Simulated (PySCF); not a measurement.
Structure elucidation problem

Molecular formula: C$_{4}$H$_{9}$FO$_{3}$Si. Simulated spectra:

¹H NMR (400 MHz, computed): δ 6.87 (m, 1H), 4.81 (s, 2H), 4.12 (s, 3H), 3.88 (s, 3H).

¹³C{¹H} NMR (computed): δ 157.1 (C), 129.0 (CH), 58.4 (CH3), 52.8 (CH3).

All values are calculated (PySCF 2.14.0 with density-fitted response routines): GFN2-xTB structure, shielding tensors at PBE0/pcSseg-1 (GIAO). One computed conformer, relativity neglected, in vacuum, equivalent nuclei averaged.

References, each an isolated molecule treated in the same way: ¹H and ¹³C vs TMS.

Task: Which of these isomers gave the spectra?
A. F[C@H]1CO[C@@H](O[SiH3])OC1
B. COCCC(=O)O[SiH2]F
C. CO[SiH2]O/C(=C/F)OC

Result: C. 

1. The formula gives 1 degree of unsaturation (no ring in the answer).
2. 4 carbon signals for 4 carbons: no two carbons are equivalent.
3. Carbon types of the structure: 1 × C, 1 × CH, 2 × CH3, leaving 2 H on heteroatoms.
4. δC 157.1: alkene carbon bearing oxygen; an sp2 carbon further deshielded by the attached heteroatom.
5. δC 129.0: β carbon of an enol-ether or enamine type C=C.
6. δC 58.4, 52.8: methyl carbon bonded to O; the inductive effect lowers its shielding.
7. δH 6.87: hydrogen on a β carbon of an enol-ether or enamine type C=C; attached to an sp2 carbon and in the plane of the double bond.
8. δH 4.12, 3.88: hydrogen on a methyl carbon bonded to O; its carbon carries O, which withdraws density.

The others: F[C@H]1CO[C@@H](O[SiH3])OC1 would give 3 carbon signals, not 4; COCCC(=O)O[SiH2]F has carbons computed at 177.6, 72.3, 61.6, 38.9, with a different DEPT pattern.

Splittings by ¹⁹F in the carbon and heteronuclear signals aren't shown, as no couplings were computed. Shifts are as computed. Against solution values, carbons near 30 ppm lie about +3 ppm off and those near 130 ppm about +5 ppm. Of 1309 compounds with measured shifts, 239 miss one by over three times the rms of a fit or turn the order of signals round; such compounds aren't used in these exercises. Multiplicities follow the n + 1 count of equivalent neighbours, as no J values were calculated; m marks all less simple cases, F and P coupling included.

Timing: 3 timed runs behind this (PBE0/pcSseg-1 NMR shielding; inputs of 18 atoms) needed 67 to 81 s of wall time each, on one thread of Arm Neoverse N1. The hosts were shared with other jobs.
